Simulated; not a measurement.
SnH2Me(tBu) (C₅H₁₄Sn). The state is a singlet with charge 0. Geometry r2SCAN-D4/def2-SVP.

Cartesian coordinates in Å:
```
C 1.320 -1.147 -2.241
C -0.298 0.276 0.621
C -0.370 -1.101 1.286
C -1.486 1.136 1.056
C 1.017 0.968 0.984
Sn -0.376 0.010 -1.563
H -1.835 -0.805 -1.988
H -0.360 1.554 -2.329
H 1.327 -2.132 -1.752
H 2.256 -0.623 -2.001
H 1.268 -1.295 -3.330
H -0.329 -0.994 2.388
H -1.307 -1.630 1.044
H 0.472 -1.750 0.991
H -2.452 0.667 0.805
H -1.465 2.137 0.593
H -1.468 1.281 2.154
H 1.106 1.963 0.517
H 1.897 0.373 0.684
H 1.081 1.113 2.081
```

In the def2 sets Sn takes a core potential, while STO-3G treats all electrons; there is no spin–orbit coupling. B3LYP takes the VWN-RPA correlation. Another isomer (singlet) lies 0.47 eV lower at PBE0-D4/def2-TZVP; other spin states weren't run for this one.

Question: Estimate the orbital energies around the gap (eV) with HF/STO-3G, LDA (SPW92)/def2-TZVP, B3LYP-D4/def2-TZVP, PBE0-D4/def2-SVP, PBE0-D4/def2-TZVP.

Answer: 
```tsv
orbital	HF/STO-3G	LDA (SPW92)/def2-TZVP	B3LYP-D4/def2-TZVP	PBE0-D4/def2-SVP	PBE0-D4/def2-TZVP
HOMO−9	-13.80	-9.81	-11.05	-11.22	-11.29
HOMO−8	-13.51	-9.64	-10.88	-11.05	-11.12
HOMO−7	-13.44	-9.37	-10.60	-10.76	-10.82
HOMO−6	-13.44	-9.33	-10.57	-10.73	-10.80
HOMO−5	-13.00	-8.79	-10.08	-10.22	-10.27
HOMO−4	-11.39	-8.11	-9.21	-9.37	-9.40
HOMO−3	-11.38	-8.10	-9.20	-9.36	-9.39
HOMO−2	-9.99	-7.38	-8.38	-8.50	-8.56
HOMO−1	-9.33	-7.12	-7.97	-8.15	-8.17
HOMO	-7.85	-6.06	-6.84	-6.98	-7.01
LUMO	10.95	-0.44	0.22	0.99	0.48
LUMO+1	11.90	-0.40	0.39	1.07	0.65
LUMO+2	12.64	-0.15	0.57	1.53	0.90
LUMO+3	12.66	0.62	1.29	2.01	1.57
LUMO+4	16.96	0.67	1.39	2.04	1.65
LUMO+5	16.96	1.31	1.99	3.05	2.26
```

Run times: 5 timed runs behind this (inputs of 20 atoms) took 0.45 to 6.5 s of wall time each (median 2.7 s), on 4 threads of Arm Neoverse V2. Of these: PBE0-D4/def2-SVP single point, 2.7 s; B3LYP-D4/def2-TZVP single point, 5.5 s; PBE0-D4/def2-TZVP single point, 6.5 s. Launch command: `dft run in.yaml --threads 4 --pin off --events-out ev --progress --plain --max-ram 4787MiB`. This isn't a like-for-like benchmark. The hosts were shared, so the times are rough. The program was a development build.
